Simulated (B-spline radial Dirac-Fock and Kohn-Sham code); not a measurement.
Magnetic form factor of the 5d shell of Db³²⁺

System: Db³²⁺ in the configuration [Xe] 4f14 5d5 (predicted ground configuration).

Method: relativistic Hartree-Fock (Dirac-Fock) wave functions, averaged over the configuration. Computed with an atomic code on a B-spline grid. ⟨j_K⟩ is the integral of the 5d radial density with the spherical Bessel function j_K(4πsr), s = sin θ/λ.

```
s (Å⁻¹)     ⟨j0⟩    ⟨j2⟩    ⟨j4⟩
      0   1.0000  0.0000  0.0000
   0.05   0.9927  0.0029  0.0000
    0.1   0.9711  0.0115  0.0000
   0.15   0.9360  0.0253  0.0002
    0.2   0.8887  0.0436  0.0007
   0.25   0.8307  0.0655  0.0016
    0.3   0.7641  0.0899  0.0032
   0.35   0.6910  0.1157  0.0057
    0.4   0.6137  0.1415  0.0092
   0.45   0.5346  0.1663  0.0139
    0.5   0.4558  0.1889  0.0199
    0.6   0.3072  0.2242  0.0355
    0.7   0.1806  0.2423  0.0552
    0.8   0.0837  0.2416  0.0769
    0.9   0.0186  0.2240  0.0982
      1  -0.0172  0.1935  0.1164
    1.1  -0.0291  0.1553  0.1292
    1.2  -0.0239  0.1148  0.1354
    1.4   0.0105  0.0441  0.1273
    1.6   0.0442  0.0020  0.0985
```

Radial moments of the shell: ⟨r²⟩ = 0.3963, ⟨r⁴⟩ = 0.2177, ⟨r⁶⟩ = 0.1513 in powers of bohr.
